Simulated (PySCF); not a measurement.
Ligands exchanged one at a time, In Br-N(CH3)2. All species are isolated molecules in the gas phase. One relaxed conformer stands for each flexible species; it need not be the lowest. Strings in code marks are SMILES.

Level of theory: PySCF with PBE-D3(BJ)/def2-TZVP // B3LYP-D3(BJ)/def2-SVP. Excitations are Tamm–Dancoff values on a coarser integration grid. The basis has no diffuse functions, so Rydberg states are missing or too high.

```csv
species,HOMO–LUMO gap (eV),S1–T1 gap (TDA) (eV),S1 oscillator strength
0 of 3 Br replaced by N(CH3)2 (`[Br][In]([Br])[Br]`),?,0.28,0.000
1 of 3 Br replaced by N(CH3)2 (`C[N](C)[In]([Br])[Br]` (C–N–In–Br torsion 180°)),2.15,0.34,?
2 of 3 Br replaced by N(CH3)2,2.37,0.41,0.016
3 of 3 Br replaced by N(CH3)2 (`C[N](C)[In]([N](C)C)[N](C)C`),2.65,?,0.028
```

Q: Complete the blanks.

A: 
- 0 of 3 Br replaced by N(CH3)2 (`[Br][In]([Br])[Br]`), HOMO–LUMO gap (eV): 3.36
- 1 of 3 Br replaced by N(CH3)2 (`C[N](C)[In]([Br])[Br]` (C–N–In–Br torsion 180°)), S1 oscillator strength: 0.004
- 3 of 3 Br replaced by N(CH3)2 (`C[N](C)[In]([N](C)C)[N](C)C`), S1–T1 gap (TDA) (eV): 0.42
